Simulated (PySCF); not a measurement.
Al2(mu-OMe)2(F)4 (C2H6Al2F4O2), SMILES C[O][Al]([F])[F].C[O][Al]([F])[F] (of the two monomers; the molecule is their bridged dimer), neutral, multiplicity 1. Atoms are numbered in the order given.

```xyz
16

Al     0.0000     0.0000     1.3799
Al     0.0000     0.0000    -1.3799
O     -0.3989    -1.1388     0.0000
C     -0.4220    -2.5723     0.0000
H      0.0985    -2.9447     0.8940
H     -1.4633    -2.9255     0.0000
H      0.0985    -2.9447    -0.8940
F      1.2874    -0.5975     2.2462
F     -1.2874     0.5975     2.2462
O      0.3989     1.1388     0.0000
C      0.4220     2.5723     0.0000
H     -0.0985     2.9447    -0.8940
H     -0.0985     2.9447     0.8940
H      1.4633     2.9255     0.0000
F      1.2874    -0.5975    -2.2462
F     -1.2874     0.5975    -2.2462
```
Charge 0, spin multiplicity 1.

Coordinates come from a B3LYP-D3(BJ)/def2-SVP optimisation. The isomer is the one that the SMILES or the coordinates give; other isomers of the formula were not compared. Other conformers were not sampled.

These are PBE0/def2-SVP in PySCF values and carry that method's errors.

The molecule is in vacuum.

Computed frontier levels, gap, dipole moment and polarisability:
| Item | Result |
|---|---|
| highest occupied level | -9.79 eV |
| lowest empty level | -0.28 eV |
| orbital gap | 9.51 eV |
| dipole moment | 0.00 D |
| quadrupole, principal values (traceless, Buckingham form, about the centre of nuclear charge) | -20.15, -12.40, 32.55 D·Å |
| mean static polarisability | 55.8 bohr³ (8.27 Å³) |
| polarisability, principal values | 49.9, 54.8, 62.7 bohr³ |
